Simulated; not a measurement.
Species: C2H8O2Si (charge 0, singlet). 
Structure (B3LYP-D3(BJ)/def2-TZVP minimum search):
```xyz
13

Si    -0.0419     0.7340     0.5386
O     -1.1044    -0.5123     0.6294
C     -2.0192    -0.8560    -0.4009
O      1.1035     0.5285    -0.6175
C      2.0958    -0.4868    -0.5843
H      0.5768     0.7883     1.8792
H     -0.7347     1.9805     0.1524
H     -1.5022    -1.3183    -1.2460
H     -2.7365    -1.5685     0.0058
H     -2.5633     0.0227    -0.7618
H      1.6610    -1.4669    -0.7976
H      2.8407    -0.2584    -1.3462
H      2.5921    -0.5288     0.3904
```
Charge 0, spin multiplicity 1.

Basis-set convergence of Hartree-Fock and MP2 correlation energies (hartree) with the program. Correlated levels leave the core frozen unless marked. Spin-orbit coupling is left out. No relativistic terms.

```tsv
basis	functions	E(HF)	E(corr, MP2)
cc-pV(D+d)Z	119	-519.13110	-0.75439
cc-pV(T+d)Z	271	___	___
```

### Question
What belongs in the gaps?

### Answer

- cc-pV(T+d)Z, E(HF): -519.23149
- cc-pV(T+d)Z, E(corr, MP2): -0.94907
